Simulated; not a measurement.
The numbers below are computed, except where a source is named.
The oganesson ion Og14+, 104 electrons, occupied as [Hg] 5f14 6p5 6d5 (not the ground configuration). Level of theory: scalar-relativistic Kohn-Sham, LDA (Slater exchange, Perdew-Wang correlation), spin-polarised, spherical densities, finite nucleus; open shells are filled with parallel spins first (spin-orbit coupling, left out, can overturn this in heavy ions); Fermi nuclear charge, rms radius 6.14 fm (estimated from 0.836 A^(1/3) + 0.57 fm) (a radial shooting solver on a logarithmic mesh with Libxc functionals).

Normalised radial functions P(r) = r R(r), r in bohr:

r	6s up	6s down	6p up
0.0006575	0.1687	0.1701	0.0049
0.0008699	0.1888	0.1904	0.0075
0.00116	0.2084	0.2102	0.0115
0.001547	0.2248	0.2267	0.0175
0.002064	0.2349	0.2368	0.0265
0.002753	0.2340	0.2360	0.0399
0.003642	0.2172	0.2190	0.0589
0.004858	0.1769	0.1784	0.0863
0.006479	0.1071	0.1080	0.1237
0.008642	0.0058	0.0058	0.1711
0.01143	-0.1159	-0.1169	0.2234
0.01525	-0.2407	-0.2427	0.2720
0.02034	-0.3180	-0.3207	0.2924
0.02713	-0.2845	-0.2869	0.2494
0.03618	-0.0959	-0.0967	0.1104
0.04788	0.1969	0.1986	-0.1110
0.06386	0.4303	0.4340	-0.3346
0.08517	0.3351	0.3379	-0.3686
0.1136	-0.1478	-0.1492	-0.0723
0.1503	-0.5801	-0.5850	0.3766
0.2005	-0.3544	-0.3571	0.5005
0.2674	0.4755	0.4799	-0.0336
0.3566	0.8103	0.8163	-0.6840
0.4756	-0.0496	-0.0525	-0.4961
0.6293	-1.1490	-1.1589	0.4765
0.8394	-1.3519	-1.3521	1.2288
1.119	-0.7549	-0.7444	1.0793
1.493	-0.2148	-0.2094	0.4853
1.976	-0.0298	-0.0291	0.1129
2.635	-0.0015	-0.0015	0.0107
3.514	0.0000	0.0000	0.0003

6s up: eigenvalue -446.34 eV, 5 radial nodes at r = 0.00877, 0.0399, 0.105, 0.229, 0.470 bohr, <r> = 0.790 bohr, 90 % of the charge inside 1.10 bohr. 6s down: eigenvalue -442.92 eV, 5 radial nodes at r = 0.00877, 0.0399, 0.105, 0.229, 0.470 bohr, <r> = 0.786 bohr, 90 % of the charge inside 1.09 bohr. 6p up: eigenvalue -330.53 eV, 4 radial nodes at r = 0.0420, 0.119, 0.264, 0.555 bohr, <r> = 0.955 bohr, 90 % of the charge inside 1.33 bohr.

The calculation behind this took 0.39 s on one thread (processor not recorded).
